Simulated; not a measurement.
A set of 12 reactions (group exchange), with CCSD(T)/CBS values in kJ/mol:

```tsv
reaction	ΔE
`[CH3][Ge]([CH3])([CH3])[C]#N` + `C=C[SiH2]O` → `C=C[SiH](C)O` + `[CH3][GeH]([CH3])[C]#N`	-9.5
`[GeH3][SiH2][SiH2][SiH2][GeH3]` + `[SiH3][SiH3]` → `[SiH3][SiH2][SiH2][SiH2][GeH3]` + `[SiH3][GeH3]`	0.9
`SB[SiH2][SeH]` + `C=S` → `S=CBS` + `[SiH3][SeH]`	-23.7
`C[BH][AlH][SiH2]C` + CH₄ → `[CH3][AlH][SiH2]C` + `BC`	-22.4
`CO[SiH2][SnH3]` + `C=C=CF` → `C=C=[C](F)[SnH3]` + `CO[SiH3]`	32.5
`C[SeH]` + `N[SiH2][AlH2]` → `N[SiH2][AlH][SeH]` + CH₄	-189.4
`C[O][Ge]([F])([F])[F]` + `CC1N[SiH2]1` → `C[C@H]1N[Si@H]1C` + `[OH][Ge]([F])([F])[F]`	-105.3
`[NH2][GeH2][Si](N)(O)O` + `C=CCO` → `C=C[Si](N)(O)O` + `[NH2][GeH2][CH2]O`	-11.8
`B/C([SiH3])=C\Cl` + `CCl` → `BCCl` + `[SiH3]/C=C/Cl`	20.6
`C/N=C\[Se]C` + `[CH3][GaH2]` → `[CH3][GaH][Se]C` + `C=NC`	-133.4
`O[B](F)[GeH2][SiH3]` + `C=CC=S` → `C=C([SiH3])C=S` + `O[B](F)[GeH3]`	38.0
`C[Si]1(S)CO1` + `C=C(O)[SiH3]` → `C/C=C(\O)[SiH3]` + `S[SiH]1CO1`	46.2
```

Isolated molecules relaxed with PBE0-D4/def2-TZVP; ΔE leaves out vibrations. CBS: MP2 limit from def2 TZ/QZ plus the TZ coupled-cluster correction, frozen cores. This one scheme is used for every species. Double bonds are as drawn, so ΔE can hold a change between cis and trans. Functionals use def2-TZVPP. B3LYP here is the variant with VWN-RPA as its local correlation; programs differ in this. Elements past krypton have def2 core potentials. For Ga, Ge, Se, Sn outer-core shells are correlated without core-valence functions, which leaves a few kJ/mol of doubt a bond. Scalar relativity is left out up to krypton. Each species was taken in one conformer, which may not be the lowest.

Task: Give the mean, mean absolute and largest difference (level minus CCSD(T)/CBS, kJ/mol) for: PBE-D4, PBE0-D4, ωB97M-V, B2PLYP, PBE, r2SCAN, PBE0, B3LYP, HF/def2-TZVPP, CCSD(T)/def2-TZVPP, HF/def2-QZVPP, SCS-MP2/def2-QZVPP, HF/CBS(def2), CCSD/CBS(def2). (Best estimate.)

Result: the program gave:
| level | mean | mean absolute | largest |
| --- | --- | --- | --- |
| PBE-D4 | 4.4 | 5.5 | 15.7 |
| PBE0-D4 | 2.9 | 4.0 | 9.5 |
| ωB97M-V | -0.5 | 2.4 | 4.9 |
| B2PLYP | 0.4 | 2.4 | 5.0 |
| PBE | 4.3 | 6.0 | 15.3 |
| r2SCAN | 1.4 | 3.8 | 11.8 |
| PBE0 | 2.7 | 4.2 | 10.0 |
| B3LYP | 1.9 | 4.2 | 8.7 |
| HF/def2-TZVPP | -0.5 | 5.6 | -15.1 |
| CCSD(T)/def2-TZVPP | 0.7 | 1.9 | 4.9 |
| HF/def2-QZVPP | -0.5 | 5.9 | 14.9 |
| SCS-MP2/def2-QZVPP | -1.1 | 3.5 | -8.1 |
| HF/CBS(def2) | -0.5 | 5.9 | 15.0 |
| CCSD/CBS(def2) | -0.1 | 1.4 | -3.9 |

The largest T1 diagnostic in the set is 0.017, for `S=CBS` (customary mark 0.02).

CCSD(T)/CBS is a level of theory with its own doubt, and the functionals carry their triple-zeta basis error, so these figures describe this set and don't rank the functionals.

Wall-clock times of runs on species here (4 to 17 atoms): PBE-D4/def2-TZVPP single point (47 runs), 0.3 to 17 s each on 2 to 4 threads, plus one NVIDIA H100 GPU for 4 of the runs; wB97M-V/def2-TZVPP single point (47 runs), 0.9 to 36 s each on 2 to 4 threads, plus one NVIDIA H100 GPU for 4 of the runs; CCSD(T)/def2-QZVPP single point (5 runs), 4.8 to 28 s each on 2 threads, plus one NVIDIA H100 GPU for 2 of the runs; PBE0-D4/def2-TZVP vibrational analysis (29 runs), 1.7 s to 6 min each on 2 to 4 threads, plus one NVIDIA H100 GPU for one of the runs. They ran on various AMD EPYC, Arm Neoverse and Intel Xeon processors (where recorded). Some hosts and some GPUs were shared, so the times are rough. The program was a development build.
